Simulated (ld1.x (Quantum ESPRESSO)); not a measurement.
## LDA (PZ) TM dataset for Cd, scalar-relativistic all-electron reference.

Input for ld1.x (Quantum ESPRESSO) 7.5:

```
&input
   title='Cd', zed=48., rel=1, dft='PZ', iswitch=3,
   config='[Kr] 4d10 5s1 5p1',
   nld=3, rlderiv=3.30, eminld=-3.0, emaxld=5.0, deld=0.02
 /
 &inputp
   pseudotype=2, tm=.true., lloc=1,
   nlcc=.true., new_core_ps=.true., rcore=0.95,
   file_pseudopw='Cd.UPF', file_wfcaegen='ae.wfc', file_wfcncgen='nc.wfc', file_beta='beta', file_chi='chi'
 /
3
5S  1  0   1.00   0.00  2.15  2.15  0.0
4D  3  2  10.00   0.00  1.80  1.80  0.0
5P  2  1   1.00   0.00  3.05  3.05  0.0
 &test
   configts(1)='4d10 5s1 5p1'
 /
```

Command:

```bash
ld1.x < Cd.in > Cd.out
```

Resulting log (shortened: banner, matrices, multipoles, cross overlaps and the repeated all-electron block are left out):

```
Program LD1 v.7.5
     --------------------------- All-electron run ----------------------------

     Cd
     scalar relativistic calculation

     atomic number is 48.00
     dft =PZ   lsd =0 sic =0 latt =0  beta=0.20 tr2=1.0E-14
     Exchange-correlation= PZ
                           (   1   1   0   0   0   0   0)
     mesh =1239 r(mesh) =  99.86297 a.u. xmin = -7.00 dx = 0.01250
     1 Ry =  13.60569312 eV, c = 137.03599908

     n l     nl                  e(Ry)          e(Ha)          e(eV)
     1 0     1S 1( 2.00)     -1947.3746      -973.6873    -26495.3808
     2 0     2S 1( 2.00)      -289.2961      -144.6481     -3936.0741
     2 1     2P 1( 6.00)      -259.7642      -129.8821     -3534.2714
     3 0     3S 1( 2.00)       -53.9966       -26.9983      -734.6606
     3 1     3P 1( 6.00)       -44.3085       -22.1543      -602.8480
     4 0     4S 1( 2.00)        -7.9217        -3.9609      -107.7808
     4 1     4P 1( 6.00)        -5.0662        -2.5331       -68.9290
     3 2     3D 1(10.00)       -29.0987       -14.5493      -395.9076
     4 2     4D 1(10.00)        -1.0130        -0.5065       -13.7822
     5 0     5S 1( 1.00)        -0.5308        -0.2654        -7.2220
     5 1     5P 1( 1.00)        -0.1661        -0.0830        -2.2595

     final scf error:  1.0E-15 reached in  28 iterations

     Etot =  -11178.867132 Ry,   -5589.433566 Ha, -152096.235654 eV

     Ekin =   11629.486777 Ry,    5814.743388 Ha,  158227.228261 eV
     Encl =  -27032.383662 Ry,  -13516.191831 Ha, -367794.316486 eV
     Eh   =    4522.282715 Ry,    2261.141357 Ha,   61528.790832 eV
     Exc  =    -298.252961 Ry,    -149.126481 Ha,   -4057.938262 eV

     normalization and overlap integrals

     s(1S/1S) =  1.000000  <r> =   0.0304  <r2> =    0.0013  r(max) =   0.0198
     s(2S/2S) =  1.000000  <r> =   0.1318  <r2> =    0.0205  r(max) =   0.1112
     s(2P/2P) =  1.000000  <r> =   0.1149  <r2> =    0.0161  r(max) =   0.0888
     s(3S/3S) =  1.000000  <r> =   0.3590  <r2> =    0.1474  r(max) =   0.3259
     s(3P/3P) =  1.000000  <r> =   0.3576  <r2> =    0.1484  r(max) =   0.3178
     s(4S/4S) =  1.000000  <r> =   0.8785  <r2> =    0.8752  r(max) =   0.7916
     s(4P/4P) =  1.000000  <r> =   0.9597  <r2> =    1.0564  r(max) =   0.8427
     s(3D/3D) =  1.000000  <r> =   0.3350  <r2> =    0.1335  r(max) =   0.2668
     s(4D/4D) =  1.000000  <r> =   1.2829  <r2> =    2.0050  r(max) =   0.9790
     s(5S/5S) =  1.000000  <r> =   2.7876  <r2> =    8.9639  r(max) =   2.2906
     s(5P/5P) =  1.000000  <r> =   4.0743  <r2> =   19.7091  r(max) =   3.0919

     ------------------------ End of All-electron run ------------------------

     --------------------- Generating NC pseudopotential ---------------------

      Generating local pot.: lloc=1, matching radius rcloc =   3.0500

      Computing core charge for nlcc:

       r > 0.95 : true rho core
      Core charge pseudized with two Bessel functions
      Integrated core pseudo-charge :  11.72

      Wfc   5S  rcut= 2.125  Using Troullier-Martins method

      Wfc   4D  rcut= 1.784  Using Troullier-Martins method

     ------------------- End of pseudopotential generation -------------------

     Computing logarithmic derivative in   3.31205
     Computing logarithmic derivative in   3.31205
     Computing the partial wave expansion
     R is outside the sphere for l=    0 j= 0.00
       no projector for channel:   1
     R is outside the sphere for l=    2 j= 0.00

     ---------------------- Testing the pseudopotential ----------------------

     Cd
     scalar relativistic calculation

     atomic number is 48.00   valence charge is 12.00
     dft =PZ   lsd =0 sic =0 latt =0  beta=0.20 tr2=1.0E-14
     mesh =1239 r(mesh) =  99.86297 xmin = -7.00 dx = 0.01250

     n l     nl             e AE (Ry)        e PS (Ry)    De AE-PS (Ry)
     3 2     4D   1(10.00)       -1.01297       -1.01297        0.00000
     1 0     5S   1( 1.00)       -0.53081       -0.53081        0.00000
     2 1     5P   1( 1.00)       -0.16607       -0.16607        0.00000

     eps = 5.9E-17  iter =  9

     Etot =  -11178.867132 Ry,   -5589.433566 Ha, -152096.235654 eV
     Etotps =  -115.711680 Ry,     -57.855840 Ha,   -1574.337606 eV

     Ekin =      76.176269 Ry,      38.088135 Ha,    1036.430940 eV
     Encl =    -154.821526 Ry,     -77.410763 Ha,   -2106.454176 eV
     Ehrt =      84.955581 Ry,      42.477791 Ha,    1155.879566 eV
     Ecxc =     -40.689428 Ry,     -20.344714 Ha,    -553.607864 eV
     (Ecc =     -22.042062 Ry,     -11.021031 Ha,    -299.897530 eV)
     Epseu=     -81.332576 Ry,     -40.666288 Ha,   -1106.586071 eV

     ---------------------- End of pseudopotential test ----------------------
```

Generation and configuration tests took about 1.8 s on one core of a shared server CPU.

Transferability test of the new file with ld1.x, input:

```
&input
   title='Cd', zed=48., rel=1, dft='PZ', iswitch=2,
   config='[Kr] 4d10 5s1 5p1'
 /
 &test
   file_pseudo='Cd.UPF', nconf=10,
   configts(1)='4d10 5s1 5p1',
   configts(2)='4d10 5s2 5p0',
   configts(3)='4d10 5s1 5p0',
   configts(4)='4d10 5s0 5p0',
   configts(5)='4d9 5s2 5p0',
   configts(6)='4d10 5s1.5 5p0',
   configts(7)='4d10 5s0 5p2',
   configts(8)='4d8 5s0 5p0',
   configts(9)='4d10 5s1 5p1', lsdts(9)=1,
   configts(10)='4d10 5s1 5p0', lsdts(10)=1
 /
```

```bash
ld1.x < Cd.test.in > Cd.test.out
```

Pseudopotential blocks of its output, shortened (energy terms left out; the distinct warnings before each block abridged to one line each):

```
     ---------------------- Testing the pseudopotential ----------------------

     n l     nl             e AE (Ry)        e PS (Ry)    De AE-PS (Ry)
     3 2     4D   1(10.00)       -1.01297       -1.01297        0.00000
     1 0     5S   1( 1.00)       -0.53081       -0.53081        0.00000
     2 1     5P   1( 1.00)       -0.16607       -0.16607        0.00000

     eps = 4.9E-16  iter = 10

     Etot =  -11178.867131 Ry,   -5589.433566 Ha, -152096.235654 eV
     Etotps =  -115.711679 Ry,     -57.855839 Ha,   -1574.337594 eV

     ---------------------- End of pseudopotential test ----------------------

          ---------------------- Testing the pseudopotential ----------------------

     n l     nl             e AE (Ry)        e PS (Ry)    De AE-PS (Ry)
     3 2     4D   1(10.00)       -0.87432       -0.87500        0.00068
     1 0     5S   1( 2.00)       -0.43815       -0.43819        0.00005
     2 1     5P   1( 0.00)       -0.09777       -0.09786        0.00009

     eps = 1.2E-16  iter =  9

     Etot =  -11179.219158 Ry,   -5589.609579 Ha, -152101.025213 eV
     Etotps =  -116.063723 Ry,     -58.031861 Ha,   -1579.127394 eV
     dEtot_ae =      -0.352026 Ry
     dEtot_ps =      -0.352044 Ry,   Delta E=       0.000018 Ry

     ---------------------- End of pseudopotential test ----------------------

          ---------------------- Testing the pseudopotential ----------------------

     n l     nl             e AE (Ry)        e PS (Ry)    De AE-PS (Ry)
     3 2     4D   1(10.00)       -1.52467       -1.52207       -0.00260
     1 0     5S   1( 1.00)       -0.98913       -0.98944        0.00031
     2 1     5P   1( 0.00)       -0.55977       -0.56009        0.00033

     eps = 1.0E-15  iter =  7

     Etot =  -11178.511514 Ry,   -5589.255757 Ha, -152091.397234 eV
     Etotps =  -115.355910 Ry,     -57.677955 Ha,   -1569.497108 eV
     dEtot_ae =       0.355617 Ry
     dEtot_ps =       0.355769 Ry,   Delta E=      -0.000152 Ry

     ---------------------- End of pseudopotential test ----------------------

          ---------------------- Testing the pseudopotential ----------------------

     n l     nl             e AE (Ry)        e PS (Ry)    De AE-PS (Ry)
     3 2     4D   1(10.00)       -2.25686       -2.25527       -0.00159
     1 0     5S   1( 0.00)       -1.59176       -1.59615        0.00439
     2 1     5P   1( 0.00)       -1.08233       -1.08620        0.00388

     eps = 2.0E-16  iter =  7

     Etot =  -11177.223819 Ry,   -5588.611909 Ha, -152073.877243 eV
     Etotps =  -114.066238 Ry,     -57.033119 Ha,   -1551.950231 eV
     dEtot_ae =       1.643313 Ry
     dEtot_ps =       1.645441 Ry,   Delta E=      -0.002128 Ry

     ---------------------- End of pseudopotential test ----------------------

          Warning: n=3, l=2 expected 0 nodes, found 1
     ---------------------- Testing the pseudopotential ----------------------

     n l     nl             e AE (Ry)        e PS (Ry)    De AE-PS (Ry)
     3 2     4D   1( 9.00)       -1.81906       -1.84054        0.02148  !
     1 0     5S   1( 2.00)       -1.09924       -1.09601       -0.00323
     2 1     5P   1( 0.00)       -0.63232       -0.62748       -0.00484

     eps = 6.4E-15  iter = 12

     Etot =  -11177.885453 Ry,   -5588.942727 Ha, -152082.879240 eV
     Etotps =  -114.718046 Ry,     -57.359023 Ha,   -1560.818524 eV
     dEtot_ae =       0.981678 Ry
     dEtot_ps =       0.993633 Ry,   Delta E=      -0.011955 Ry

     ---------------------- End of pseudopotential test ----------------------

          ---------------------- Testing the pseudopotential ----------------------

     n l     nl             e AE (Ry)        e PS (Ry)    De AE-PS (Ry)
     3 2     4D   1(10.00)       -1.18741       -1.18627       -0.00114
     1 0     5S   1( 1.50)       -0.70486       -0.70483       -0.00002
     2 1     5P   1( 0.00)       -0.31718       -0.31724        0.00006

     eps = 4.1E-16  iter =  6

     Etot =  -11178.934303 Ry,   -5589.467152 Ha, -152097.149573 eV
     Etotps =  -115.778808 Ry,     -57.889404 Ha,   -1575.250927 eV
     dEtot_ae =      -0.067172 Ry
     dEtot_ps =      -0.067129 Ry,   Delta E=      -0.000043 Ry

     ---------------------- End of pseudopotential test ----------------------

          ---------------------- Testing the pseudopotential ----------------------

     n l     nl             e AE (Ry)        e PS (Ry)    De AE-PS (Ry)
     3 2     4D   1(10.00)       -1.12971       -1.13024        0.00053
     1 0     5S   1( 0.00)       -0.60459       -0.60476        0.00017
     2 1     5P   1( 2.00)       -0.21664       -0.21660       -0.00003

     eps = 1.4E-15  iter =  9

     Etot =  -11178.490547 Ry,   -5589.245273 Ha, -152091.111956 eV
     Etotps =  -115.334967 Ry,     -57.667483 Ha,   -1569.212161 eV
     dEtot_ae =       0.376585 Ry
     dEtot_ps =       0.376712 Ry,   Delta E=      -0.000127 Ry

     ---------------------- End of pseudopotential test ----------------------

          ---------------------- Testing the pseudopotential ----------------------

     n l     nl             e AE (Ry)        e PS (Ry)    De AE-PS (Ry)
     3 2     4D   1( 8.00)       -4.61012       -4.70438        0.09426  !
     1 0     5S   1( 0.00)       -3.26790       -3.35471        0.08681  !
     2 1     5P   1( 0.00)       -2.57212       -2.60242        0.03030  !

     eps = 4.6E-16  iter =  7

     Etot =  -11170.422659 Ry,   -5585.211330 Ha, -151981.342757 eV
     Etotps =  -107.176728 Ry,     -53.588364 Ha,   -1458.213666 eV
     dEtot_ae =       8.444472 Ry
     dEtot_ps =       8.534951 Ry,   Delta E=      -0.090479 Ry

     ---------------------- End of pseudopotential test ----------------------

          ---------------------- Testing the pseudopotential ----------------------

     n l     nl             e AE (Ry)        e PS (Ry)    De AE-PS (Ry)
     3 2     4D   1( 5.00)       -1.00889       -1.00974        0.00085
     1 0     5S   1( 1.00)       -0.55622       -0.55637        0.00015
     2 1     5P   1( 1.00)       -0.18866       -0.18874        0.00008
     3 2     4D   2( 5.00)       -0.98970       -0.98982        0.00012
     1 0     5S   2( 0.00)       -0.47152       -0.47174        0.00022
     2 1     5P   2( 0.00)       -0.11053       -0.11060        0.00007

     eps = 6.0E-15  iter = 14

     Etot =  -11178.904551 Ry,   -5589.452276 Ha, -152096.744778 eV
     Etotps =  -115.749108 Ry,     -57.874554 Ha,   -1574.846846 eV
     dEtot_ae =      -0.037420 Ry
     dEtot_ps =      -0.037429 Ry,   Delta E=       0.000009 Ry

     ---------------------- End of pseudopotential test ----------------------

          ---------------------- Testing the pseudopotential ----------------------

     n l     nl             e AE (Ry)        e PS (Ry)    De AE-PS (Ry)
     3 2     4D   1( 5.00)       -1.53009       -1.52828       -0.00181
     1 0     5S   1( 1.00)       -1.01320       -1.01354        0.00034
     2 1     5P   1( 0.00)       -0.58110       -0.58151        0.00041
     3 2     4D   2( 5.00)       -1.51453       -1.51190       -0.00262
     1 0     5S   2( 0.00)       -0.95607       -0.95681        0.00073
     2 1     5P   2( 0.00)       -0.52867       -0.52924        0.00057

     eps = 3.4E-15  iter = 12

     Etot =  -11178.525416 Ry,   -5589.262708 Ha, -152091.586376 eV
     Etotps =  -115.369726 Ry,     -57.684863 Ha,   -1569.685082 eV
     dEtot_ae =       0.341716 Ry
     dEtot_ps =       0.341953 Ry,   Delta E=      -0.000238 Ry

     ---------------------- End of pseudopotential test ----------------------
```
